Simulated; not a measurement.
Ideal-gas functions of `F/C=C/Br` at 800 K and 1 bar, from a frequency run at PBE0-D4/def2-TZVP.

Molar mass 124.94 g/mol, point group Cs (symmetry number 1), electronic degeneracy 1, moments of inertia 9.505, 303.716, 313.221 u Å². Harmonic wavenumbers (cm⁻¹, unscaled): 241, 252, 388, 814, 818, 936, 1158, 1215, 1327, 1717, 3228, 3244.

Use S(trans) = R[1.5 ln M + 2.5 ln T − 1.1517]; rotational temperatures θ = 24.2544 K / I; S(rot) = R[ln(√π/σ · √(T³/θAθBθC)) + 1.5]; for each mode x = 1.438777 ν̃/T, S = R[x/(eˣ − 1) − ln(1 − e⁻ˣ)] and H = RT x/(eˣ − 1); 1 cm⁻¹ = 0.0119627 kJ/mol; R = 8.31446 J/(mol·K).

Task: By hand: the entropy, in J/(mol·K).

Result: Translation 189.6. Rotation: θ = 2.5518, 0.0799, 0.0774 K, giving 117.8. Vibration, mode by mode: 15.33, 14.97, 11.47, 5.85, 5.82, 4.90, 3.57, 3.29, 2.81, 1.61, 0.17, 0.17, in all 70.0. Electronic 0.0. Sum 377.4 J/(mol·K).

Task: By hand: H − E and G − E in kJ/mol, counted from the electronic energy.

Result: Zero-point energy ½ × 15338 × 0.0119627 = 91.7; thermal vibration 30.2; translation, rotation and pV give 4 RT = 26.6. H − E = 148.5 kJ/mol, and G − E = 148.5 − 800 × 377.4/1000 = -153.4 kJ/mol.

Vibration gives 19 % of the entropy.

Wall times of runs on this molecule (6 atoms): PBE0-D4/def2-TZVP relaxation, 26 s; PBE0-D4/def2-TZVP vibrational analysis, 92 s. They ran on 2 threads of Arm Neoverse V1. The hosts were shared, so the times are rough. The program was a development build.
